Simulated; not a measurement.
Reactions of BH₈NSSi₂ (`BN[SiH]([SiH3])S`).

Program: an electronic-structure code. Geometries: PBE0-D4/def2-TZVP. ΔE: electronic, gas phase. CCSD(T)/CBS adds triple-zeta CCSD(T) − MP2 to the extrapolated MP2 energy (def2 sets, frozen cores). This one scheme is used for every species, atoms too. Functionals use def2-TZVPP. No spin–orbit coupling; open shells (•) take unrestricted orbitals. Spin–orbit coupling would lower the free atoms: a little for B, S, Si. Bonds to Zn are less sure, by a few kJ/mol each and by 10 to 20 or more in all where they break to atoms, as the def2 sets lack core-valence functions. Scalar relativity is left out up to krypton. One conformer a species, not always the lowest.

| reaction | CCSD(T)/CBS(def2) (kJ/mol) |
| --- | --- |
| `BN[SiH]([SiH3])S` + H–F → `F[SiH]([SiH3])S` + `BN` | -81 |
| `BN[SiH]([SiH3])S` + `N[SiH2]CO` → `BN[SiH2]CO` + `N[SiH]([SiH3])S` | ? |
| `BN[SiH]([SiH3])S` → B• + 8 H• + N• + S• + 2 Si• | 4257 |
| `BN[SiH]([SiH3])S` + `C[NH][ZnH]` → `B[N](C)[ZnH]` + `N[SiH]([SiH3])S` | -19 |
| `BN[SiH]([SiH3])S` + H₂ → `[SiH3][SiH2]S` + `BN` | 32 |
| `BN[SiH]([SiH3])S` + `OC(O)O` → `BOC(O)O` + `N[SiH]([SiH3])S` | 7 |
| `BN[SiH]([SiH3])S` + `CO[SiH3]` → `BCO[SiH3]` + `N[SiH]([SiH3])S` | ? |
| `BN[SiH]([SiH3])S` + CH₃OH → `CO[SiH]([SiH3])S` + `BN` | -51 |
| `BN[SiH]([SiH3])S` + NH₃ → `N[SiH]([SiH3])S` + `BN` | ? |
| `BN[SiH]([SiH3])S` + H₂ → `BN[SiH2][SiH3]` + H₂S | 54 |

(1) Fill in the missing values. (Estimate.)

Largest T1 diagnostic: 0.016, for `B[N](C)[ZnH]`.

Results:

(1) The calculation gave: `BN[SiH]([SiH3])S` + `N[SiH2]CO` → `BN[SiH2]CO` + `N[SiH]([SiH3])S`: +10.5 kJ/mol; `BN[SiH]([SiH3])S` + `CO[SiH3]` → `BCO[SiH3]` + `N[SiH]([SiH3])S`: +145.2 kJ/mol; `BN[SiH]([SiH3])S` + NH₃ → `N[SiH]([SiH3])S` + `BN`: +1.3 kJ/mol.

Wall times of runs on species here (2 to 13 atoms): PBE0-D4/def2-TZVPP single point (20 runs), 0.05 to 14 s each; PBE0-D4/def2-TZVP relaxation (20 runs), 0.15 s to 4.1 min each; CCSD(T)/def2-TZVPP single point (18 runs), 0.1 s to 7.9 min each; PBE0-D4/def2-TZVP vibrational analysis (16 runs), 0.15 s to 10 min each. They ran on 2 to 4 threads of various AMD EPYC, Arm Neoverse and Intel Xeon processors (where recorded). Some hosts were shared, so the times are rough. The program was a development build.
